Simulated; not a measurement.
Results of a calculation; reference values are marked as such.
U47+, configuration [Kr] 4d9. Level of theory: non-relativistic Kohn-Sham, LB94 model potential, spin-polarised, spherical densities, point nucleus; open shells are filled with parallel spins first (spin-orbit coupling, left out, can overturn this in heavy ions); relativity is left out, which matters for an element this heavy (a radial shooting solver on a logarithmic mesh with Libxc functionals).

Normalised radial functions P(r) = r R(r), r in bohr:

| r | 4s down | 4p down | 4d down |
|---|---|---|---|
| 0.000784 | 0.1176 | 0.0027 | 0.0000 |
| 0.0008839 | 0.1313 | 0.0034 | 0.0000 |
| 0.0009966 | 0.1465 | 0.0043 | 0.0000 |
| 0.001124 | 0.1632 | 0.0054 | 0.0000 |
| 0.001267 | 0.1815 | 0.0068 | 0.0001 |
| 0.001429 | 0.2015 | 0.0086 | 0.0001 |
| 0.001611 | 0.2233 | 0.0108 | 0.0001 |
| 0.001816 | 0.2468 | 0.0136 | 0.0002 |
| 0.002048 | 0.2721 | 0.0171 | 0.0002 |
| 0.002309 | 0.2990 | 0.0215 | 0.0003 |
| 0.002603 | 0.3275 | 0.0269 | 0.0005 |
| 0.002935 | 0.3573 | 0.0337 | 0.0007 |
| 0.003309 | 0.3879 | 0.0421 | 0.0009 |
| 0.003731 | 0.4189 | 0.0525 | 0.0013 |
| 0.004207 | 0.4496 | 0.0653 | 0.0019 |
| 0.004743 | 0.4789 | 0.0809 | 0.0026 |
| 0.005348 | 0.5059 | 0.1000 | 0.0037 |
| 0.006029 | 0.5289 | 0.1231 | 0.0052 |
| 0.006798 | 0.5462 | 0.1508 | 0.0073 |
| 0.007665 | 0.5558 | 0.1840 | 0.0102 |
| 0.008642 | 0.5552 | 0.2233 | 0.0142 |
| 0.009744 | 0.5418 | 0.2692 | 0.0196 |
| 0.01099 | 0.5127 | 0.3223 | 0.0271 |
| 0.01239 | 0.4653 | 0.3827 | 0.0372 |
| 0.01397 | 0.3969 | 0.4501 | 0.0509 |
| 0.01575 | 0.3056 | 0.5237 | 0.0691 |
| 0.01775 | 0.1905 | 0.6016 | 0.0932 |
| 0.02002 | 0.0525 | 0.6810 | 0.1248 |
| 0.02257 | -0.1057 | 0.7574 | 0.1656 |
| 0.02545 | -0.2781 | 0.8249 | 0.2176 |
| 0.02869 | -0.4554 | 0.8759 | 0.2829 |
| 0.03235 | -0.6245 | 0.9010 | 0.3632 |
| 0.03648 | -0.7687 | 0.8898 | 0.4598 |
| 0.04113 | -0.8684 | 0.8313 | 0.5727 |
| 0.04637 | -0.9030 | 0.7159 | 0.7004 |
| 0.05228 | -0.8532 | 0.5372 | 0.8386 |
| 0.05895 | -0.7058 | 0.2944 | 0.9796 |
| 0.06646 | -0.4576 | -0.0045 | 1.1116 |
| 0.07494 | -0.1203 | -0.3406 | 1.2183 |
| 0.08449 | 0.2758 | -0.6824 | 1.2797 |
| 0.09526 | 0.6813 | -0.9869 | 1.2733 |
| 0.1074 | 1.0312 | -1.2035 | 1.1772 |
| 0.1211 | 1.2536 | -1.2813 | 0.9739 |
| 0.1365 | 1.2839 | -1.1796 | 0.6562 |
| 0.154 | 1.0817 | -0.8801 | 0.2318 |
| 0.1736 | 0.6470 | -0.3976 | -0.2717 |
| 0.1957 | 0.0299 | 0.2139 | -0.8065 |
| 0.2207 | -0.6718 | 0.8661 | -1.3096 |
| 0.2488 | -1.3324 | 1.4526 | -1.7138 |
| 0.2805 | -1.8296 | 1.8745 | -1.9627 |
| 0.3163 | -2.0779 | 2.0657 | -2.0242 |
| 0.3566 | -2.0525 | 2.0109 | -1.8998 |
| 0.4021 | -1.7949 | 1.7501 | -1.6259 |
| 0.4533 | -1.3960 | 1.3644 | -1.2651 |
| 0.5111 | -0.9633 | 0.9493 | -0.8894 |
| 0.5763 | -0.5856 | 0.5850 | -0.5597 |
| 0.6498 | -0.3105 | 0.3159 | -0.3117 |
| 0.7326 | -0.1417 | 0.1475 | -0.1516 |
| 0.826 | -0.0548 | 0.0586 | -0.0633 |
| 0.9314 | -0.0176 | 0.0195 | -0.0223 |
| 1.05 | -0.0046 | 0.0053 | -0.0065 |

4s down: eigenvalue -3003.1 eV, 3 radial nodes at r = 0.0209, 0.0778, 0.197 bohr, <r> = 0.338 bohr, 90 % of the charge inside 0.476 bohr. 4p down: eigenvalue -2878.9 eV, 2 radial nodes at r = 0.0663, 0.188 bohr, <r> = 0.334 bohr, 90 % of the charge inside 0.475 bohr. 4d down: eigenvalue -2654.8 eV, 1 radial node at r = 0.163 bohr, <r> = 0.321 bohr, 90 % of the charge inside 0.467 bohr.

Time and hardware: the calculation behind this needed 0.15 s on one thread (processor not recorded).
